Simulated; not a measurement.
Values are calculated unless marked as measured or tabulated.
Coulomb parameter of the 5f shell of the americium ion Am3+ in the model configuration [Rn] 5f4.5 7s1.5, as a second difference U = [E(n + 0.5) + E(n - 0.5) - 2 E(n)] / (0.5)^2 with all orbitals relaxed. "Bare": the charge of the atom changes with n. "Screened": the 7s shell takes up the change at fixed total charge, which measures U(5f,5f) + U(7s,7s) - 2 U(5f,7s). Code: a radial shooting solver on a logarithmic mesh with Libxc functionals. Model: scalar-relativistic Kohn-Sham, PBEsol, spin-unpolarised, spherical densities, finite nucleus; Fermi nuclear charge, rms radius 5.9048 fm.

| case | configuration | E - E(n) (eV) |
|---|---|---|
| start | [Rn] 5f4.5 7s1.5 | 0.000 |
| bare +0.5 | [Rn] 5f5 7s1.5 | -17.509 |
| bare -0.5 | [Rn] 5f4 7s1.5 | 21.334 |
| screened +0.5 | [Rn] 5f5 7s1 | -5.950 |
| screened -0.5 | [Rn] 5f4 7s2 | 7.059 |

U(bare) = 15.299 eV, U(screened by 7s) = 4.437 eV, against the Slater integral F0(5f,5f) = 21.077 eV with frozen orbitals.

Cost: 5 timed runs behind this took 0.19 s of wall time each, on one thread (processor not recorded).
